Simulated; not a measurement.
All-electron atom: the nobelium ion No2+ in [Rn] 5f12 6d0.5 7s1 7p0.5 (fractional occupations, a model configuration).

All-electron calculation, Dirac Kohn-Sham, PBE, spin-unpolarised, spherical densities, finite nucleus; open shells are shared between the two j in proportion to 2j + 1; Fermi nuclear charge, rms radius 5.9 fm (estimated from 0.836 A^(1/3) + 0.57 fm). Program: a radial shooting solver on a logarithmic mesh with Libxc functionals.

Energy parts (eV):
total: -1000240.31
kinetic: 1306422.55
electron-nucleus: -2655602.89
Hartree: 364777.55
exchange-correlation: -15837.52

Orbitals (lengths in bohr, moments of r in powers of bohr; r(max) is where P^2 peaks; r(90%) holds 90 % of the orbital's charge):
| orbital | occ. | eigenvalue (eV) | r(90%) | r(max) |
|---|---|---|---|---|
| 1s1/2 | 2 | -149497.6 | 0.0218 | 0.006636 |
| 2s1/2 | 2 | -29105.89 | 0.0764 | 0.04114 |
| 2p1/2 | 2 | -28219.79 | 0.0654 | 0.02831 |
| 2p3/2 | 4 | -21733.92 | 0.0810 | 0.03864 |
| 3s1/2 | 2 | -7599.481 | 0.186 | 0.1170 |
| 3p1/2 | 2 | -7181.967 | 0.178 | 0.1074 |
| 3p3/2 | 4 | -5647.796 | 0.207 | 0.1276 |
| 3d3/2 | 4 | -4991.696 | 0.184 | 0.09730 |
| 3d5/2 | 6 | -4701.681 | 0.191 | 0.1025 |
| 4s1/2 | 2 | -2066.309 | 0.387 | 0.2592 |
| 4p1/2 | 2 | -1869.720 | 0.387 | 0.2540 |
| 4p3/2 | 4 | -1449.528 | 0.441 | 0.2920 |
| 4d3/2 | 4 | -1139.972 | 0.442 | 0.2784 |
| 4d5/2 | 6 | -1066.270 | 0.457 | 0.2888 |
| 4f5/2 | 6 | -658.4103 | 0.448 | 0.2400 |
| 4f7/2 | 8 | -637.6912 | 0.455 | 0.2444 |
| 5s1/2 | 2 | -500.2056 | 0.769 | 0.5249 |
| 5p1/2 | 2 | -417.6811 | 0.796 | 0.5342 |
| 5p3/2 | 4 | -306.8221 | 0.913 | 0.6091 |
| 5d3/2 | 4 | -186.0047 | 1.01 | 0.6415 |
| 5d5/2 | 6 | -169.6425 | 1.05 | 0.6645 |
| 5f5/2 | 5.14286 | -35.4810 | 1.52 | 0.7691 |
| 5f7/2 | 6.85714 | -32.9099 | 1.57 | 0.7850 |
| 6s1/2 | 2 | -90.3169 | 1.68 | 1.089 |
| 6p1/2 | 2 | -64.7121 | 1.87 | 1.170 |
| 6p3/2 | 4 | -46.2499 | 2.24 | 1.378 |
| 6d3/2 | 0.2 | -19.0949 | 3.32 | 1.801 |
| 6d5/2 | 0.3 | -17.8297 | 3.51 | 1.899 |
| 7s1/2 | 1 | -19.8494 | 4.16 | 2.624 |
| 7p1/2 | 0.166667 | -14.5716 | 4.92 | 3.069 |
| 7p3/2 | 0.333333 | -12.2214 | 5.65 | 3.594 |

The highest occupied level is 7p3/2 at -12.221 eV. The electron density at the nucleus is 1.449e+07 e/bohr^3. Summed over all electrons, <r^2> = 64.92 bohr^2, which gives a Langevin (diamagnetic) susceptibility term of -51.4 x 10^-6 cm^3/mol.

The calculation behind this took 0.24 s on one thread (processor not recorded).
